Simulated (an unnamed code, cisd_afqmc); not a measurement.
System: AlHIF, charge 0, singlet. AlHIF (SMILES [F][AlH][I]).
B3LYP-D3(BJ)/def2-TZVP minimum from the unnamed code:
```xyz
4

Al    -0.1544    -0.9508    -1.3075
F     -1.7293    -1.3170    -1.6257
H      0.9605    -1.5197    -2.2374
I      0.3134     0.4855     0.6390
```

Total energies in def2-SVP, 18 correlated electrons, 15 frozen orbitals. Open shells are spin-unrestricted; no spin-orbit coupling. Correlated methods leave the cores frozen (noble-gas shells, and filled d and f shells in the p block). Past Kr the def2 sets carry scalar-relativistic core potentials. The Monte Carlo rows (phaseless AFQMC, CISD trial, step 0.005/hartree) carry one-sigma bars that omit the constraint's bias. Outlying blocks are dropped, and bars are widened where a walk drifts. Over all cases where full CI ran beside it in this data, AFQMC minus full CI had a median of +0.1 mEh and passed +0.4 mEh in a tenth of the cases. Spin-orbit terms, left out, reach several kcal/mol for Br and I, and more for heavier atoms.

```json
[
 {"method": "HF", "program": "unnamed code", "energy (Eh)": "-638.56763", "minus CCSDT(Q) (mEh)": "369.30"},
 {"method": "MP2", "program": "unnamed code", "energy (Eh)": "-638.91009", "minus CCSDT(Q) (mEh)": "26.83"},
 {"method": "CCSD", "program": "unnamed code", "energy (Eh)": "-638.92951", "minus CCSDT(Q) (mEh)": "7.41"},
 {"method": "CCSD(T)", "program": "unnamed code", "energy (Eh)": "-638.93559", "minus CCSDT(Q) (mEh)": "1.33"},
 {"method": "CCSDT(Q)", "program": "unnamed code", "energy (Eh)": "-638.93692", "minus CCSDT(Q) (mEh)": "0.00"},
 {"method": "AFQMC/CISD", "program": "cisd_afqmc", "energy (Eh)": "-638.9371 ± 0.0003", "minus CCSDT(Q) (mEh)": "-0.2 ± 0.3"}
]
```

Rough core times of the unnamed code's runs on a shared machine: CCSD(T) under 20 s, CCSDT(Q) 80 s.
